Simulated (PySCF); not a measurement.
The complex [Cu(NCH)5]2+ (charge +2) contains Cu(II), shell d9. The structure is a model geometry with rigid ligands and bond lengths from ionic radii, not a minimum; coordination square pyramidal, point group C4v, metal–donor distances 2.09 Å.

```
16

Cu    0.0000    0.0000    0.0000
N     0.0000    0.0000    2.0900
C     0.0000    0.0000    3.2400
H     0.0000    0.0000    4.3200
N     2.0582    0.0000   -0.3629
C     3.1908    0.0000   -0.5626
H     4.2544    0.0000   -0.7502
N    -2.0582    0.0000   -0.3629
C    -3.1908    0.0000   -0.5626
H    -4.2544    0.0000   -0.7502
N     0.0000    2.0582   -0.3629
C     0.0000    3.1908   -0.5626
H     0.0000    4.2544   -0.7502
N     0.0000   -2.0582   -0.3629
C     0.0000   -3.1908   -0.5626
H     0.0000   -4.2544   -0.7502
```

Method (PySCF 2.14, density fitting): CASSCF(9,5) with orbitals averaged over all microstates of the shell, strongly contracted NEVPT2 on the averaged canonical orbitals; basis x2c-TZVPall on the metal, x2c-SVPall elsewhere; spin-free X2C; gas phase; spin-orbit coupling by state interaction with the mean-field operator over all roots.

Problem. What is the ground state?

Solution. 2B1 (S = 1/2, orbital degeneracy 1), orbital occupations from the lowest 2.0 2.0 2.0 2.0 1.0, by NEVPT2.

Problem. Where do the spin-allowed transitions within the shell lie?

Solution. By NEVPT2: 2A1 at 6084 cm⁻¹ (1644 nm); 2B2 at 9440 cm⁻¹ (1059 nm); 2E at 9814 cm⁻¹ (1019 nm). The strongest, at 9814 cm⁻¹, has f = 9.4e-06.

Problem. Give the fitted ligand-field and repulsion parameters.

Solution. At NEVPT2 level: orbital energies 0, 0, 374, 3730, 9814 cm⁻¹; ζ = 806 cm⁻¹ (free ion 818).

Problem. What magnetic behaviour follows?

Solution. The ground doublet has g = 2.129, 2.129, 2.597. μeff is 2.05 μB at 300 K and 1.99 μB at 10 K; the spin-only value is 1.73 μB.

The geometry is a model, and the complex may not exist in this form. NEVPT2 lifts 2B2 from 6807 to 9440 cm⁻¹; on the d shell alone such lifts tend to overshoot.

The job took 25 s on one thread of Arm Neoverse V1 (shared host), with 213 basis functions and a peak of 0.59 GiB, launched as `OMP_NUM_THREADS=1 python lf_run.py task.json out`.
